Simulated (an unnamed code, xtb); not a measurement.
## Ranking isomers of C4H9FSSi

8 gas-phase structures of C4H9FSSi, from a drawn sample of its isomers (lower ones may exist). Each was relaxed with GFN2-xTB; where two conformers were screened, the lower at r2SCAN-D4/def2-SVP is listed:

A. `F[C@H]1C[C@H]([SiH2]S)C1`, a singlet
B. `FC[Si]1(S)CCC1`, a singlet
C. `FCC[C@@H]1CS[SiH2]1`, a singlet
D. `C=C[C@H](CF)[SiH2]S`, a singlet
E. `CS[C@H]1C[Si@H](F)C1`, a singlet
F. `CS[Si@H]1C[C@@H](F)C1`, a singlet
G. `F[C@@H]1CCSC[SiH2]1`, a singlet
H. `C=C(CCF)S[SiH3]`, a singlet

Task: Make a reasoned guess at their ranking by r2SCAN-D4/def2-SVP single-point energy.

Result: Calculated order at r2SCAN-D4/def2-SVP: E (0.0), B (17.7), F (17.8), C (21.7), G (24.6), D (24.8), A (25.2), H (34.7) kcal/mol. Less than 1 kcal/mol parts B and F; G and D; D and A, so the order within those pairs means little.

Energies above the lowest of each column, in kcal/mol; the last columns are at B3LYP-D3(BJ)/def2-SVP geometries and were run for some of them only (a dash: not run or not comparable):

```
structure  GFN2-xTB  HF/STO-3G  r2SCAN-D4/def2-SVP  B3LYP-D3(BJ)/def2-SVP  CCSD(T)/def2-SVP + ΔMP2/def2-TZVPP
        E       0.0        5.0                 0.0                    0.0                                 0.0
        B      28.6        3.6                17.7                   18.8                                24.0
        F      20.9        2.1                17.8                   19.7                                24.5
        C       8.6        9.6                21.7                      –                                   –
        G      23.2        0.0                24.6                      –                                   –
        D      22.6       38.4                24.8                      –                                   –
        A       9.5       12.6                25.2                      –                                   –
        H      16.6       39.8                34.7                      –                                   –
```

CCSD(T)/def2-SVP + ΔMP2/def2-TZVPP puts E lowest of those it was run on; HF/STO-3G picks G. Flexible structures stand in one conformer each, not always the lowest. Frequencies (GFN2-xTB) were run for B, E, F alone. ΔMP2 is the change of the MP2 energy from the smaller to the larger basis.

Over these structures GFN2-xTB departs from r2SCAN-D4/def2-SVP by 8.3 kcal/mol on average once a common shift is removed. The r2SCAN-D4/def2-SVP energy: about 2.4 s on a shared host (unnamed code).

Hardware for the timed runs behind this: 4 threads of Arm Neoverse V1. The machines were shared, and the unnamed code was a development build.
